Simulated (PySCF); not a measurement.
Computed magnetic data of one metal complex (SC-NEVPT2 in the d shell, PySCF, with spin-orbit coupling):

```csv
T / K,χT / cm³ K mol⁻¹,μeff / μB
2,0.087,0.83
5,0.218,1.32
10,0.436,1.87
20,0.873,2.64
30,1.299,3.22
50,2.017,4.02
75,2.559,4.52
100,2.845,4.77
150,3.122,5.00
200,3.264,5.11
250,3.353,5.18
300,3.414,5.22
```

Powder magnetisation at 2 K: 0.04 μB at 0.5 T, 0.08 μB at 1 T, 0.16 μB at 2 T, 0.23 μB at 3 T, 0.39 μB at 5 T, 0.54 μB at 7 T.

**Question.** Which of these complexes, all computed at model or optimised geometries, gave the data?
A. [NiI3]- (d8, trigonal planar)
B. CrF4 (d2, tetrahedral)
C. [Ti(NCH)6]2+ (d2, octahedral)
D. NiI2 (d8, linear)

**Answer.** D. NiI2 (d8, linear) has NEVPT2: 2S+1 = 3, 5.22 μB at 300 K, 1.87 μB at 10 K, 0.54 μB at 7 T. The others: CrF4 (d2, tetrahedral) has NEVPT2: 2S+1 = 3, 2.78 μB at 300 K, 2.74 μB at 10 K, 1.92 μB at 7 T; [NiI3]- (d8, trigonal planar) has NEVPT2: 2S+1 = 3, 5.26 μB at 300 K, 4.85 μB at 10 K, 2.42 μB at 7 T; [Ti(NCH)6]2+ (d2, octahedral) has NEVPT2: 2S+1 = 3, 2.98 μB at 300 K, 1.11 μB at 10 K, 0.46 μB at 7 T.

Time and hardware: 4 timed runs behind this (inputs of 3 to 19 atoms) took 4.6 to 24 s of wall time each, on one thread of various Arm Neoverse and Intel Xeon processors. The hosts were shared with other jobs, which can slow a run.
